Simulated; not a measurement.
A set of 12 reactions (germylene extrusion), with CCSD(T)/CBS values in kJ/mol:

```json
{"reaction": "`C#[C][GeH]([F])[F]` → `C#CF` + `[F][GeH]`", "ΔE": "345.6"}
{"reaction": "`[CH3][GeH]([NH2])[SiH3]` → `[CH3][GeH]` + `N[SiH3]`", "ΔE": "137.5"}
{"reaction": "`C=[CH][Ge]([Cl])([Cl])[Cl]` → `[Cl][Ge][Cl]` + `C=CCl`", "ΔE": "175.1"}
{"reaction": "`[CH3][GeH]([NH2])[SiH3]` → `C[SiH3]` + `[NH2][GeH]`", "ΔE": "86.5"}
{"reaction": "`[CH3][GeH]([NH2])[SiH3]` → `[CH3][Ge][NH2]` + SiH₄", "ΔE": "90.3"}
{"reaction": "`C[S][Ge]([F])([F])[F]` → F₂ + `C[S][Ge][F]`", "ΔE": "717.8"}
{"reaction": "`[SiH3][SiH2][GeH2][SiH3]` → `[GeH2]` + `[SiH3][SiH2][SiH3]`", "ΔE": "210.1"}
{"reaction": "`[OH][Ge]([OH])([F])[SiH3]` → `[OH][Ge][OH]` + `F[SiH3]`", "ΔE": "7.8"}
{"reaction": "`C[C](C)(C)[Ge]([Cl])([Cl])[Cl]` → `[Cl][Ge][Cl]` + `CC(C)(C)Cl`", "ΔE": "168.0"}
{"reaction": "`N#[C][GeH]([Cl])[Cl]` → `[Cl][Ge][Cl]` + `C#N`", "ΔE": "48.2"}
{"reaction": "`C#[C][GeH]([F])[F]` → `[F][Ge][F]` + `C#C`", "ΔE": "48.4"}
{"reaction": "`[GeH3][CH2]Br` → `CBr` + `[GeH2]`", "ΔE": "153.4"}
```

Program: an electronic-structure code. Geometries: PBE0-D4/def2-TZVP. ΔE: electronic, gas phase. CBS: MP2 limit from def2 TZ/QZ plus the TZ coupled-cluster correction, frozen cores. This one scheme is used for every species. DFT in def2-TZVPP. B3LYP here is the variant with VWN-RPA as its local correlation; programs differ in this. For Br, Ge outer-core shells are correlated without core-valence functions, which leaves a few kJ/mol of doubt a bond. Scalar relativity is left out up to krypton. One conformer a species, not always the lowest.

(1) Give the mean, mean absolute and largest difference (level minus CCSD(T)/CBS, kJ/mol) for: LDA (SPW92), B3LYP-D4, r2SCAN0-D4, CAM-B3LYP-D4, r2SCAN, PBE0, r2SCANh, MP2/def2-SVP, CCSD/def2-SVP, HF/def2-TZVPP, MP2/def2-TZVPP, SCS-MP2/def2-TZVPP, HF/CBS(def2), MP2/CBS(def2). (Estimate.)

The largest T1 diagnostic in the set is 0.015, for `[F][Ge][F]` (customary mark 0.02).

CCSD(T)/CBS is a level of theory with its own doubt, and the functionals carry their triple-zeta basis error, so these figures describe this set and don't rank the functionals.

Answers

(1) The calculation gave: 
```tsv
level	mean	mean absolute	largest
LDA (SPW92)	12.9	21.0	34.7
B3LYP-D4	-22.4	22.4	-40.2
r2SCAN0-D4	14.8	14.8	22.0
CAM-B3LYP-D4	-10.1	10.1	-21.7
r2SCAN	3.4	6.8	13.4
PBE0	-4.8	9.0	-24.4
r2SCANh	6.6	6.8	15.6
MP2/def2-SVP	18.8	19.1	34.3
CCSD/def2-SVP	-2.2	12.7	19.9
HF/def2-TZVPP	-10.9	22.6	58.6
MP2/def2-TZVPP	26.3	26.3	47.7
SCS-MP2/def2-TZVPP	12.0	12.1	25.7
HF/CBS(def2)	-12.7	24.8	65.5
MP2/CBS(def2)	15.1	15.1	41.3
```

Wall times of runs on species here (2 to 17 atoms): PBE0-D4/def2-TZVPP single point (30 runs), 0.25 to 8.5 s each on 2 to 4 threads, plus one NVIDIA H100 GPU for one of the runs; CCSD(T)/def2-SVP single point (30 runs), 0.15 to 18 s each on 2 to 4 threads, plus one NVIDIA H100 GPU for one of the runs; PBE0-D4/def2-TZVP relaxation (30 runs), 1.3 to 62 s each on 2 to 4 threads, plus one NVIDIA H100 GPU for one of the runs; PBE0-D4/def2-TZVP vibrational analysis (29 runs), 1.4 s to 5.7 min each on 2 to 4 threads. They ran on various AMD EPYC, Arm Neoverse and Intel Xeon processors (where recorded). Some hosts and some GPUs were shared with other jobs. The program was a development build.
